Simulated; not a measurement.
Reactions of C$_{2}$H$_{6}$OSSi (`[SiH3]C1(S)CO1`).

Program: an electronic-structure code. Geometries: PBE0-D4/def2-TZVP. ΔE: electronic, gas phase. CBS: MP2 limit from def2 TZ/QZ plus the TZ coupled-cluster correction, frozen cores. This one scheme is used for every species, atoms too. DFT in def2-TZVPP. Open shells (•) are unrestricted, without spin–orbit coupling. Spin–orbit coupling would lower the free atoms: a little for C, O, S, Si. Each species was taken in one conformer, which may not be the lowest.

```tsv
reaction	B2PLYP (kJ/mol)	ωB97X-V (kJ/mol)	CCSD/CBS(def2) (kJ/mol)
`[SiH3]C1(S)CO1` + H₂ → `SC1CO1` + SiH₄	-38	-34	-35
`[SiH3]C1(S)CO1` → `[SiH3]O/C=C\S`	-171	-148	-167
`[SiH3]C1(S)CO1` → `S[SiH]1CCO1`	-298	-293	-306
`[SiH3]C1(S)CO1` + `N=C=C(O)F` → `OC(F)=C=N[SiH3]` + `SC1CO1`	-65	-59	-60
`[SiH3]C1(S)CO1` → 2 C• + 6 H• + O• + S• + Si•	3785	3870	3772
```

Give the CCSD(T)/CBS values in the same order. (An estimate is asked.)

Computed: -28, -163, -301, -56, 3842 kJ/mol.

Largest T1 diagnostic: 0.014, for `N=C=C(O)F`.

Wall-clock times of runs on species here: PBE0-D4/def2-TZVP vibrational analysis (5 runs), 0.15 s to 2.9 min each. They ran on 2 to 4 threads of Arm Neoverse V1 (where recorded). Some shared hosts; development build.
